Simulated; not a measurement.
`OB1[SiH2]C1[SiH3]` → `B1C[SiH2][SiH2]O1`  (isomerisation)

Program: an electronic-structure code. Geometries: PBE0-D4/def2-TZVP. ΔE: electronic, gas phase. CCSD(T)/CBS is the MP2 limit (def2-TZVPP, def2-QZVPP) plus CCSD(T) − MP2 in def2-TZVPP, frozen cores. One conformer a species, not always the lowest.

| species | CCSD/CBS(def2) energy (Eh) |
| --- | --- |
| `OB1[SiH2]C1[SiH3]` | -720.35604 |
| `B1C[SiH2][SiH2]O1` | -720.44625 |

Work out ΔE.

ΔE = (-720.44625) − (-720.35604) = -0.09021 Eh = -56.6 kcal/mol. CCSD(T)/CBS gives -55.4 kcal/mol.

Largest T1 diagnostic among the species: 0.014.

From PBE to PBE0 (25 % exact exchange), in def2-TZVPP and without D4, ΔE moves by −2.8 kcal/mol. In def2-TZVPP, CCSD(T) changes the Hartree–Fock value by +6.6 kcal/mol (the triples alone add +1.2 kcal/mol) and MP2 changes it by +7.0 kcal/mol.

Wall-clock time of a run on species here: PBE0-D4/def2-TZVP vibrational analysis, 3.2 min. It ran on 4 threads of Arm Neoverse V1. Shared host; development build.
